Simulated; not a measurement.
Calculated with an electronic-structure code (gas phase, PBE0-D4/def2-TZVP geometries, no zero-point term in ΔE). CCSD(T)/CBS adds triple-zeta CCSD(T) − MP2 to the extrapolated MP2 energy (def2 sets, frozen cores). This one scheme is used for every species. Functionals use def2-TZVPP. B3LYP here is the variant with VWN-RPA as its local correlation; programs differ in this. Each species was taken in one conformer, which may not be the lowest.

`C[O][AlH][Cl]` + `N[SiH3]` → `[SiH3][NH][AlH][Cl]` + CH₃OH  (ligand exchange at the Al–O bond)

`C[O][AlH][Cl]`:

Cartesian coordinates in Å:
```
C 1.279 0.180 -0.017
O -0.023 0.660 0.164
Al -1.570 0.030 0.082
Cl -1.817 -1.994 -0.406
H 1.855 0.310 0.905
H 1.298 -0.882 -0.287
H 1.777 0.745 -0.810
H -2.799 0.952 0.369
```

`N[SiH3]`:

```xyz
7

N    -0.791    0.175    0.694
Si    0.407   -0.141   -0.499
H    -1.006    1.127    0.944
H    -0.865   -0.428    1.498
H     0.113    0.713   -1.679
H     1.820    0.131   -0.095
H     0.321   -1.578   -0.863
```

`[SiH3][NH][AlH][Cl]`:

Cartesian coordinates in Å:
```
Si -0.144 1.026 -0.978
N 0.257 0.291 0.537
Al 0.122 -1.377 1.117
Cl -0.652 -2.834 -0.171
H -1.158 2.104 -0.809
H 1.052 1.641 -1.618
H -0.690 -0.027 -1.867
H 0.640 0.937 1.217
H 0.573 -1.762 2.571
```

CH₃OH:

```xyz
6

C     0.252    0.251    0.000
O    -0.467   -0.864   -0.472
H     1.054    0.440   -0.715
H     0.707    0.070    0.982
H    -0.368    1.154    0.062
H    -1.178   -1.051    0.143
```

```json
{"level": "B97M-V", "ΔE (kJ/mol)": "35.8"}
{"level": "B3LYP-D4", "ΔE (kJ/mol)": "36.7"}
{"level": "LC-ωPBE", "ΔE (kJ/mol)": "36.7"}
{"level": "MP2/def2-SVP", "ΔE (kJ/mol)": "33.5"}
{"level": "CCSD(T)/def2-SVP", "ΔE (kJ/mol)": "31.9"}
{"level": "CCSD/def2-TZVPP", "ΔE (kJ/mol)": "33.6"}
{"level": "SCS-MP2/def2-QZVPP", "ΔE (kJ/mol)": "34.6"}
{"level": "MP2/CBS(def2)", "ΔE (kJ/mol)": "33.2"}
```

(1) What does CCSD(T)/CBS give? (An estimate is asked.)

(2) What do rigid-rotor, harmonic-oscillator terms from PBE0-D4/def2-TZVP frequencies (298.15 K, 1 bar) make of the CCSD(T)/CBS value? (Estimate.)

Largest T1 diagnostic among the species: 0.011.

## Answers

(1) Computed: +32.1 kJ/mol. The listed levels differ from it by 3.7, 4.6, 4.6, 1.4, -0.2, 1.5, 2.5, 1.1 kJ/mol.

(2) Computed: ΔZPE = +0.9 kJ/mol, ΔH = +32.5 kJ/mol, ΔS = -7 J/(mol·K), ΔG = +34.7 kJ/mol.

The D4 term adds −3.8 kJ/mol with B3LYP and −2.1 kJ/mol with PBE0; it sums over pairs of atoms, weighted by their polarisabilities, and B3LYP, whose exchange is more repulsive, gets the larger term. In def2-TZVPP, CCSD(T) changes the Hartree–Fock value by −8.3 kJ/mol (the triples alone add −1.3 kJ/mol) and MP2 changes it by −7.1 kJ/mol.

CCSD(T)/CBS has its own doubt, a few kJ/mol and more with outer-core shells, so smaller differences from it don't rank the levels.

Wall times of runs on species here (6 to 9 atoms): CCSD(T)/def2-SVP single point (4 runs), 0.3 to 3.7 s each; B3LYP-D4/def2-TZVPP single point (4 runs), 0.85 to 8.5 s each; B97M-V/def2-TZVPP single point (4 runs), 2 to 16 s each; PBE0-D4/def2-TZVP relaxation (4 runs), 4 to 67 s each; CCSD(T)/def2-TZVPP single point (4 runs), 3.6 s to 2.1 min each; CCSD(T)/def2-QZVPP single point (2 runs), 49 to 87 s each. They ran on 2 to 4 threads of Arm Neoverse V1 or Arm Neoverse V2 (where recorded). Some hosts were shared, so the times are rough. The program was a development build.
